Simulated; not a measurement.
Correlation energies from several functionals, in hartree. Species: Kr3+ [Ar] 3d10 4s2 4p3; Si3+ [Ne] 3s1; O+ [He] 2s2 2p3; N [He] 2s2 2p3. Calculated with a radial shooting solver on a logarithmic mesh with Libxc functionals: non-relativistic Kohn-Sham, r2SCAN, spin-polarised, spherical densities, point nucleus; meta-GGA in the generalised Kohn-Sham scheme. Every spin shell is full or empty, so the densities are truly spherical. Functionals are evaluated on that one density, not self-consistently.

functional     Kr3+      Si3+        O+         N
PW92        -3.0860  -0.90839  -0.45932  -0.42656
VWN5        -3.1007  -0.91307  -0.46197  -0.42898
PZ          -3.0800  -0.90536  -0.45221  -0.42092
Wigner      -1.6972  -0.54672  -0.27342  -0.26713
Chachiyo    -3.0404  -0.89279  -0.44424  -0.41284
PBE         -1.6302  -0.40102  -0.18826  -0.17914
PBEsol      -1.8664  -0.47480  -0.22664  -0.21512
LYP         -1.6223  -0.45491  -0.20688  -0.19215
P86         -1.8565  -0.45357  -0.20607  -0.19621
PW91        -1.7758  -0.44607  -0.20931  -0.19738
AM05        -2.8546  -0.81991  -0.41019  -0.38034
revTPSS     -1.6565  -0.41192  -0.20125  -0.19236
SCAN        -1.6327  -0.39801  -0.18903  -0.18019
r2SCAN      -1.6459  -0.40157  -0.19026  -0.18127
Tao-Mo      -1.5592  -0.36323  -0.16180  -0.15283

Cost: 4 timed runs behind this needed 0.1 to 0.18 s of wall time each, on one thread (processor not recorded).
